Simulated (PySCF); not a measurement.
Two structures of CH6AlFS, singlet, reached by relaxing down either side of one saddle point (PBE0-D4/def2-TZVP). Energies are electronic, without zero-point energy. Computed with PySCF 2.14 with density fitting (its default auxiliary sets; JK sets also for MP2 and CCSD(T)) (basis: def2-TZVPP and def2-QZVPP); correlated methods freeze the cores. Extrapolation: Hartree–Fock as exp(−7.88 √X), correlation as X^−2.97. First:

Al1  (0.086, -0.903, 0.018)
H2  (-0.337, -1.996, -1.056)
C3  (1.567, 0.341, -0.247)
F4  (-0.324, -1.272, 1.600)
H5  (-2.791, -0.239, 0.163)
S6  (-1.919, 0.658, -0.327)
H7  (1.570, 0.760, -1.258)
H8  (2.526, -0.171, -0.114)
H9  (1.552, 1.173, 0.463)
H10  (-1.777, 1.262, 0.866)
(Å)

Second:

```tsv
atom	x (Å)	y (Å)	z (Å)
Al1	0.0557	0.2208	0.5877
H2	-1.2756	-1.4183	-0.6674
C3	1.4781	0.1571	-0.7195
F4	-0.0896	-0.9456	1.7521
H5	-1.6646	-0.7836	-0.7806
S6	-1.2746	1.9425	0.7779
H7	1.2047	0.6884	-1.6349
H8	1.7347	-0.8720	-0.9831
H9	2.3840	0.6293	-0.3279
H10	-1.9149	1.4081	1.8326
```

Task: Which bonds change from the first to the second?

Result: CH₄AlF ([CH3][AlH][F]) + H₂S → CH₄AlFS ([CH3][Al]([F])[SH]) + H₂; bonds formed: H2–H5; dative contacts that become bonds: Al1–S6; bonds broken: Al1–H2, H5–S6.

Task: Give the saddle point's structure and its height above each. (Judge from chemistry; the value comes from the calculation.)

Result: Computed: 0.667 eV above the first and 1.249 eV above the second (CCSD(T) at an estimated basis limit (MP2 extrapolated from triple and quadruple zeta, plus CCSD(T) − MP2 in triple zeta)).
| atom | x (Å) | y (Å) | z (Å) |
| --- | --- | --- | --- |
| Al1 | -0.0650 | -0.4073 | 0.3528 |
| H2 | -1.3903 | -1.0447 | -0.4993 |
| C3 | 1.5087 | -0.0482 | -0.7138 |
| F4 | -0.0423 | -1.0592 | 1.8767 |
| H5 | -1.7829 | 0.0487 | -0.2380 |
| S6 | -1.5872 | 1.4582 | 0.4390 |
| H7 | 1.2461 | 0.4241 | -1.6642 |
| H8 | 2.0535 | -0.9689 | -0.9396 |
| H9 | 2.1925 | 0.6204 | -0.1839 |
| H10 | -2.1330 | 0.9768 | 1.5702 |

The T1 diagnostic stays at or below 0.012.

Exchanges of this kind with a chalcogen hydride build sulfide and selenide films.

Labels in which every atom is bracketed show which atoms are joined, not bond orders.

For scale, one of the runs: CCSD(T)/def2-TZVPP, 230 basis functions, launched by `OMP_NUM_THREADS=4 python run.py`. Time: 17 min of wall clock on 4 CPU threads of an Intel Xeon; the host was shared. Peak host memory: 3.9 GiB.
